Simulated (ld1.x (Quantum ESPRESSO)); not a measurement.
## Zn: TM pseudisation with LDA (PZ), non-relativistic reference atom.

ld1.x (Quantum ESPRESSO) 7.5 was run on this input:

```
&input
   title='Zn', zed=30., rel=0, dft='PZ', iswitch=3,
   config='[Ar] 3d10 4s2 4p0',
   nld=3, rlderiv=2.60, eminld=-3.0, emaxld=5.0, deld=0.02
 /
 &inputp
   pseudotype=2, tm=.true., lloc=-1, rcloc=1.25,
   nlcc=.true., new_core_ps=.true., rcore=0.65,
   file_pseudopw='Zn.UPF', file_wfcaegen='ae.wfc', file_wfcncgen='nc.wfc', file_beta='beta', file_chi='chi'
 /
3
4S  1  0   2.00   0.00  1.70  1.70  0.0
4P  2  1   0.00   0.00  2.40  2.40  0.0
3D  3  2  10.00   0.00  1.25  1.25  0.0
 &test
   configts(1)='3d10 4s2 4p0'
 /
```

Command:

```bash
ld1.x < Zn.in > Zn.out
```

The program printed (shortened: banner, matrices, multipoles, cross overlaps and the repeated all-electron block are left out):

```
Program LD1 v.7.5
     --------------------------- All-electron run ----------------------------

     Zn

     atomic number is 30.00
     dft =PZ   lsd =0 sic =0 latt =0  beta=0.20 tr2=1.0E-14
     Exchange-correlation= PZ
                           (   1   1   0   0   0   0   0)
     mesh =1201 r(mesh) =  99.36527 a.u. xmin = -7.00 dx = 0.01250
     1 Ry =  13.60569312 eV

     n l     nl                  e(Ry)          e(Ha)          e(eV)
     1 0     1S 1( 2.00)      -689.9411      -344.9706     -9387.1275
     2 0     2S 1( 2.00)       -83.0632       -41.5316     -1130.1326
     2 1     2P 1( 6.00)       -73.2982       -36.6491      -997.2731
     3 0     3S 1( 2.00)        -9.1455        -4.5728      -124.4311
     3 1     3P 1( 6.00)        -6.0441        -3.0221       -82.2348
     3 2     3D 1(10.00)        -0.7973        -0.3987       -10.8485
     4 0     4S 1( 2.00)        -0.4459        -0.2230        -6.0671
     4 1     4P 1( 0.00)        -0.0941        -0.0470        -1.2797

     final scf error:  5.9E-16 reached in  23 iterations

     Etot =   -3553.114855 Ry,   -1776.557428 Ha,  -48342.590353 eV

     Ekin =    3549.397995 Ry,    1774.698997 Ha,   48292.019885 eV
     Encl =   -8514.315114 Ry,   -4257.157557 Ha, -115843.158599 eV
     Eh   =    1548.084084 Ry,     774.042042 Ha,   21062.756975 eV
     Exc  =    -136.281819 Ry,     -68.140910 Ha,   -1854.208614 eV

     normalization and overlap integrals

     s(1S/1S) =  1.000000  <r> =   0.0512  <r2> =    0.0035  r(max) =   0.0338
     s(2S/2S) =  1.000000  <r> =   0.2302  <r2> =    0.0624  r(max) =   0.1918
     s(2P/2P) =  1.000000  <r> =   0.1999  <r2> =    0.0489  r(max) =   0.1532
     s(3S/3S) =  1.000000  <r> =   0.6930  <r2> =    0.5555  r(max) =   0.5983
     s(3P/3P) =  1.000000  <r> =   0.7188  <r2> =    0.6113  r(max) =   0.5983
     s(3D/3D) =  1.000000  <r> =   0.9056  <r2> =    1.1147  r(max) =   0.5620
     s(4S/4S) =  1.000000  <r> =   2.6768  <r2> =    8.4079  r(max) =   2.1145
     s(4P/4P) =  1.000000  <r> =   4.1445  <r2> =   21.0272  r(max) =   3.0383

     ------------------------ End of All-electron run ------------------------

     --------------------- Generating NC pseudopotential ---------------------

      Generating local potential from pseudized AE potential:
      Matching radius rcloc =   1.2500

      Local pseudo, rcloc= 1.251 Estimated cut-off energy=    15.89 Ry

      Computing core charge for nlcc:

       r > 0.65 : true rho core
      Core charge pseudized with two Bessel functions
      Integrated core pseudo-charge :   9.58

      Wfc   4S  rcut= 1.688  Using Troullier-Martins method

      Wfc   4P  rcut= 2.396  Using Troullier-Martins method

      Wfc   3D  rcut= 1.251  Using Troullier-Martins method

     ------------------- End of pseudopotential generation -------------------

     Computing logarithmic derivative in   2.59886
     Computing logarithmic derivative in   2.59886
     Computing the partial wave expansion
     R is outside the sphere for l=    0 j= 0.00
     R is outside the sphere for l=    1 j= 0.00
     R is outside the sphere for l=    2 j= 0.00

     ---------------------- Testing the pseudopotential ----------------------

     Zn

     atomic number is 30.00   valence charge is 12.00
     dft =PZ   lsd =0 sic =0 latt =0  beta=0.20 tr2=1.0E-14
     mesh =1201 r(mesh) =  99.36527 xmin = -7.00 dx = 0.01250

     n l     nl             e AE (Ry)        e PS (Ry)    De AE-PS (Ry)
     3 2     3D   1(10.00)       -0.79735       -0.79735       -0.00000
     1 0     4S   1( 2.00)       -0.44592       -0.44592       -0.00000
     2 1     4P   1( 0.00)       -0.09405       -0.09405        0.00000

     eps = 1.7E-15  iter =  6

     Etot =   -3553.114855 Ry,   -1776.557428 Ha,  -48342.590353 eV
     Etotps =  -145.581998 Ry,     -72.790999 Ha,   -1980.743992 eV

     Ekin =     172.563838 Ry,      86.281919 Ha,    2347.850622 eV
     Encl =    -307.017156 Ry,    -153.508578 Ha,   -4177.181203 eV
     Ehrt =     118.975270 Ry,      59.487635 Ha,    1618.741020 eV
     Ecxc =     -46.326491 Ry,     -23.163246 Ha,    -630.304026 eV
     (Ecc =     -20.579999 Ry,     -10.289999 Ha,    -280.005145 eV)
     Epseu=     -83.777460 Ry,     -41.888730 Ha,   -1139.850405 eV

     ---------------------- End of pseudopotential test ----------------------
```

Note: ghost state, extra bound levels that the all-electron valence spectrum of the same l lacks: s at -31.8 eV. A true bound ghost makes a file unfit for plane-wave use.

Generation and configuration tests took about 1.5 s on one core of a shared server CPU.
